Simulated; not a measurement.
Hs+, configuration [Rn] 5f14 6d5 7s2. Calculated with a radial shooting solver on a logarithmic mesh with Libxc functionals: scalar-relativistic Kohn-Sham, PBE, spin-polarised, spherical densities, finite nucleus; open shells are filled with parallel spins first (spin-orbit coupling, left out, can overturn this in heavy ions); Fermi nuclear charge, rms radius 5.97 fm (estimated from 0.836 A^(1/3) + 0.57 fm).

Normalised radial functions P(r) = r R(r), r in bohr:

r,5f up,6d down
0.002579,0.0000,0.0002
0.003524,0.0000,0.0005
0.004814,0.0000,0.0012
0.006576,0.0001,0.0026
0.008984,0.0003,0.0056
0.01227,0.0009,0.0118
0.01677,0.0027,0.0241
0.02291,0.0077,0.0466
0.0313,0.0209,0.0832
0.04275,0.0533,0.1325
0.05841,0.1244,0.1772
0.0798,0.2581,0.1747
0.109,0.4567,0.0744
0.1489,0.6491,-0.1144
0.2035,0.6580,-0.2495
0.278,0.2944,-0.1365
0.3797,-0.4019,0.1928
0.5188,-1.0480,0.3753
0.7087,-1.2275,0.1192
0.9682,-0.9436,-0.3894
1.323,-0.5187,-0.7417
1.807,-0.2053,-0.7600
2.469,-0.0559,-0.5576
3.373,-0.0095,-0.3077
4.608,-0.0008,-0.1233
6.295,0.0000,-0.0322
8.6,0.0000,-0.0046

5f up: eigenvalue -52.919 eV, 1 radial node at r = 0.321 bohr, <r> = 0.804 bohr, 90 % of the charge inside 1.23 bohr. 6d down (empty): eigenvalue -12.267 eV, 3 radial nodes at r = 0.124, 0.320, 0.766 bohr, <r> = 1.99 bohr, 90 % of the charge inside 3.07 bohr.

The run behind this needed 0.45 s on one thread (processor not recorded).
